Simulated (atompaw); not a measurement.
## LDA (PW92) PAW (atompaw) dataset for promethium, scalar-relativistic all-electron reference.

Input for atompaw 4.2.0.5:

```
Pm 61
LDA-PW scalarrelativistic loggrid 2001 logderivrange -6 5 276
6 6 5 4 0 0
6 0 0
6 1 0
5 2 0
4 3 5
0 0 0
c
c
c
c
v
v
c
c
c
v
v
c
c
v
v
3
3.00 2.35 2.60 2.45
n
n
y
0.95
n
y
0.25
n
custom rrkj gramschmidtortho sinc
bessel
1.95
3.00
1.85
3.00
3.00
2.95
1.75
1.75
PWSCFOUT
UPFDX 0.0125d0 UPFXMIN -7.d0 UPFZMESH 61.d0
END
```

Command:

```bash
atompaw < Pm.input > Pm.log
```

The program printed (summary file):

```
Completed calculations for Pm (AE)

 Exchange-correlation type: LDA, Perdew-Wang correlation

 Radial integration grid is logarithmic
 r0 =   1.1058793E-04 h =   6.7458638E-03   n =      2001 rmax =   8.0000000E+01

 Scalar relativistic calculation

 AEatom converged in  31 iterations
   nz     =  61.00
   delta  =       4.182014291030E-16

 All Electron Orbital energies:
  n  l      occupancy      energy
  1  0      2.0000000E+00 -3.3069555E+03
  2  0      2.0000000E+00 -5.3855573E+02
  3  0      2.0000000E+00 -1.1815073E+02
  4  0      2.0000000E+00 -2.4227743E+01
  5  0      2.0000000E+00 -4.0625789E+00
  6  0      0.0000000E+00 -9.9958559E-01
  2  1      6.0000000E+00 -4.8126845E+02
  3  1      6.0000000E+00 -1.0016223E+02
  4  1      6.0000000E+00 -1.8321529E+01
  5  1      6.0000000E+00 -2.6425663E+00
  6  1      0.0000000E+00 -7.0478992E-01
  3  2      1.0000000E+01 -7.5449202E+01
  4  2      1.0000000E+01 -9.9789754E+00
  5  2      0.0000000E+00 -1.0108846E+00
  4  3      5.0000000E+00 -1.1376284E+00

 Total energy
   Total                    :   -20025.76799744102755

 ---
 Completed calculations for Pm (SC)

 Exchange-correlation type: LDA, Perdew-Wang correlation

 Radial integration grid is logarithmic
 r0 =   1.1058793E-04 h =   6.7458638E-03   n =      2001 rmax =   8.0000000E+01

 Scalar relativistic calculation

 SCatom converged in   2 iterations
   nz     =  61.00
   delta  =       3.359433472056E-17

 Valence Electron Orbital energies:
  n  l      occupancy      energy
   5  0      2.0000000E+00 -4.0625789E+00
   6  0      0.0000000E+00 -9.9958559E-01
   5  1      6.0000000E+00 -2.6425663E+00
   6  1      0.0000000E+00 -7.0478992E-01
   5  2      0.0000000E+00 -1.0108846E+00
   4  3      5.0000000E+00 -1.1376284E+00

 Total energy
   Total                    :   -20025.76799743076481
   Valence                  :     -553.49285304320983

 PAW parameters:
       lmax =            3
         rc =    3.0147036244253580
        irc =         1515
   rc_shape =    2.3646744154388086
    rc_vloc =    2.6164875860623056
    rc_core =    2.4623529646769131
   Vloc: truncated form - Vps(r)=A.sin(qr)/r for r<rc
   Projector type: RRKJ pseudization + Gram-Schmidt ortho.
   Sinc^2 compensation charge shape zeroed at   2.3647E+00

 Number of basis functions     8
 No.   n  nodes  l      Energy         Cp coeff         Occ
  1    5    4    0   -0.4062579E+01  0.1000000E+01  0.2000000E+01
  2    6    5    0   -0.9995856E+00  0.8770781E+00  0.0000000E+00
  3    5    3    1   -0.2642566E+01  0.1000000E+01  0.6000000E+01
  4    6    4    1   -0.7047899E+00  0.1632496E+01  0.0000000E+00
  5    5    2    2   -0.1010885E+01  0.1000000E+01  0.0000000E+00
  6  999    3    2    0.9500000E+00  0.7801228E+00  0.0000000E+00
  7    4    0    3   -0.1137628E+01  0.1000000E+01  0.5000000E+01
  8  999    1    3    0.2500000E+00  0.5707538E+00  0.0000000E+00

 Eigenvalues of overlap operator (in the basis of projectors):
    1        2.43170665E-01
    2        2.84068764E-01
    3        4.74606565E-01
    4        1.03673420E+00
    5        1.95720024E+00
    6        1.33292225E+01
    7        1.46676157E+01
    8        3.36856725E+02

 Orbital leakage outside PAW augmentation regions
   orb  is_core?  %out_of_sphere
   1 0    T           0.00
   2 0    T           0.00
   3 0    T           0.00
   4 0    T           0.00
   5 0    F           0.56
   6 0    F          68.37
   2 1    T           0.00
   3 1    T          -0.00
   4 1    T           0.00
   5 1    F           2.74
   6 1    F          85.59
   3 2    T           0.00
   4 2    T           0.00
   5 2    F          27.59
   4 3    F           1.33

 Summary of PAW energies
   Total valence energy     :   -553.48857103854891
   Smooth energy            :     62.07102593269030
   One center               :   -615.55959697123922
   Smooth kinetic           :     37.68961781614262
   Vloc energy              :     28.73524987862023
   Smooth exch-corr         :    -14.12670168931970
   One-center xc            :   -428.39628289479401
```

The run took about 5.7 s on one core of a shared server CPU.
